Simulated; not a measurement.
All-electron atom: Mc I in [Rn] 5f14 6d9 7s1 7p5 (a chosen configuration; the ground configuration is not known).

All-electron calculation, Dirac Kohn-Sham, PBEsol, spin-unpolarised, spherical densities, point nucleus; open shells are shared between the two j in proportion to 2j + 1. Program: a radial shooting solver on a logarithmic mesh with Libxc functionals.

Energy parts (eV):
part                       energy
total                 -1393495.60
kinetic                2130541.42
electron-nucleus      -3992983.36
Hartree                 488966.68
exchange-correlation    -20020.34

Orbitals (lengths in bohr, moments of r in powers of bohr; r(max) is where P^2 peaks):
orbital     occ.  eigenvalue (eV)       <r>    r(max)
1s1/2          2        -208141.4  0.009185  0.004773
2s1/2          2        -42910.41   0.03776   0.03246
2p1/2          2        -41550.64   0.02918   0.02079
2p3/2          4        -28798.04   0.04326   0.03350
3s1/2          2        -11565.84    0.1009   0.09431
3p1/2          2        -10975.21   0.09339   0.08581
3p3/2          4        -7872.954    0.1185    0.1103
3d3/2          4        -7075.644    0.1008   0.08317
3d5/2          6        -6570.388    0.1075   0.08901
4s1/2          2        -3356.028    0.2170    0.2095
4p1/2          2        -3079.536    0.2130    0.2043
4p3/2          4        -2187.459    0.2585    0.2490
4d3/2          4        -1797.338    0.2495    0.2349
4d5/2          6        -1659.374    0.2612    0.2461
4f5/2          6        -1148.347    0.2402    0.2002
4f7/2          8        -1107.393    0.2456    0.2049
5s1/2          2        -903.2289    0.4274    0.4162
5p1/2          2        -781.0370    0.4346    0.4203
5p3/2          4        -520.2020    0.5225    0.5032
5d3/2          4        -354.0202    0.5491    0.5177
5d5/2          6        -318.2677    0.5742    0.5402
5f5/2          6        -120.4633    0.6502    0.5730
5f7/2          8        -112.5273    0.6654    0.5849
6s1/2          2        -183.4389    0.8583    0.8150
6p1/2          2        -138.3757    0.9114    0.8535
6p3/2          4         -79.7932     1.130     1.043
6d3/2        3.6         -29.2370     1.390     1.209
6d5/2        5.4         -24.0353     1.482     1.277
7s1/2          1         -21.8922     1.983     1.770
7p1/2    1.66667         -11.1875     2.354     2.014
7p3/2    3.33333          -4.6772     3.261     2.700

The highest occupied level is 7p3/2 at -4.677 eV. The density falls to 0.001 e/bohr^3 at r = 5.02 bohr. Summed over all electrons, <r^2> = 101.2 bohr^2, which gives a Langevin (diamagnetic) susceptibility term of -80.2 x 10^-6 cm^3/mol.

The calculation behind this needed 0.32 s of wall time on one thread (processor not recorded).
